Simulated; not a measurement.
```yaml
crystal:
  periodic: [false, false, false]
  atoms:
    - {symbol: W, position_ang: [1.471199, -0.036097, -0.508620]}
    - {symbol: N, position_ang: [1.430319, -1.129096, 1.183813]}
    - {symbol: H, position_ang: [2.058788, -1.585326, 1.516369]}
    - {symbol: N, position_ang: [2.894123, -0.534846, -1.520422]}
    - {symbol: H, position_ang: [3.449587, -0.814364, -1.894499]}
    - {symbol: O, position_ang: [1.041587, 1.254935, -0.342629]}
    - {symbol: Si, position_ang: [1.039678, 2.711832, 0.840128]}
    - {symbol: C, position_ang: [-0.272299, 1.895662, 2.143280]}
    - {symbol: C, position_ang: [0.279244, 4.202866, 0.240792]}
    - {symbol: C, position_ang: [2.595767, 2.664201, 1.512106]}
    - {symbol: H, position_ang: [-0.432877, 2.755814, 3.098625]}
    - {symbol: H, position_ang: [-0.277513, 0.696685, 2.459707]}
    - {symbol: H, position_ang: [-1.282577, 1.733292, 1.806755]}
    - {symbol: H, position_ang: [-0.808206, 4.264176, -0.334067]}
    - {symbol: H, position_ang: [0.196265, 4.844227, 1.071636]}
    - {symbol: H, position_ang: [0.951625, 4.438346, -0.662527]}
    - {symbol: H, position_ang: [2.800790, 1.586870, 1.942078]}
    - {symbol: H, position_ang: [3.235886, 3.156604, 0.885439]}
    - {symbol: H, position_ang: [2.586170, 3.409065, 2.540778]}
    - {symbol: O, position_ang: [-0.285795, -1.092131, -1.227806]}
    - {symbol: Si, position_ang: [-1.533757, -2.474878, -1.017050]}
    - {symbol: C, position_ang: [-2.317022, -1.700209, 0.321505]}
    - {symbol: C, position_ang: [-0.190253, -3.934269, -0.952759]}
    - {symbol: C, position_ang: [-2.510535, -2.254693, -2.978937]}
    - {symbol: H, position_ang: [-2.654622, -0.846788, -0.035081]}
    - {symbol: H, position_ang: [-1.781675, -1.447882, 1.120872]}
    - {symbol: H, position_ang: [-2.930294, -2.872867, 0.724360]}
    - {symbol: H, position_ang: [0.361539, -3.750840, -0.080282]}
    - {symbol: H, position_ang: [-1.296002, -4.710972, -0.370295]}
    - {symbol: H, position_ang: [0.254296, -4.231356, -1.827534]}
    - {symbol: H, position_ang: [-2.846958, -1.771500, -3.066971]}
    - {symbol: H, position_ang: [-1.799404, -2.727030, -3.613664]}
    - {symbol: H, position_ang: [-3.226929, -3.094817, -2.401343]}
basis:
  gaussian: {orbitals: def2-TZVP, fitting: {mean_field: def2-universal-jkfit}, nuclear_model: gaussian}
hamiltonian: {xc: {name: wB97M-V}}
scf: {lower_state_search: light}
```

```sh
$ dft run in.yaml --threads 2 --pin off --events-out ev --progress --plain --max-ram 32768MiB --backend cuda --devices 0, --max-vram 18GiB
```

Shortened log:

```
Functional definition: wB97M-V
1601 factors; integrals over basis functions are off by at most 8.7e-1 eV
1601 factors; integrals over basis functions are off by at most 3.6e-7 eV
mean field evaluation 1: about -31124.1453 eV, gradient 1.5e2 eV
mean field evaluation 2: about -31038.6845 eV, gradient 2.5e2 eV
mean field evaluation 4: about -31168.7990 eV, gradient 2.0e1 eV
mean field evaluation 8: about -31169.5428 eV, gradient 5.2e-1 eV
mean field evaluation 16: about -31169.5640 eV, gradient 5.1e-3 eV
mean field -31169.56401328 eV, -1145.4603499988 hartree, gradient 7.9e-5 eV, S^2 0.000000; 0 other end points of the search recorded, 0 dependent functions left out
reference -31169.56410526 eV, -1145.4603533789 hartree; 64, 64 occupied and 480, 480 virtual orbitals, 1601 factors
Total energy: -31169.56410526 eV, -1145.4603533789 hartree
```

It took 13 s on 2 threads of AMD EPYC 7R13 on a shared host and a share (18 GiB) of an NVIDIA H100 80GB HBM3, peak host memory 1.2 GiB.

In the def2 sets W takes a core potential; there is no spin–orbit coupling.
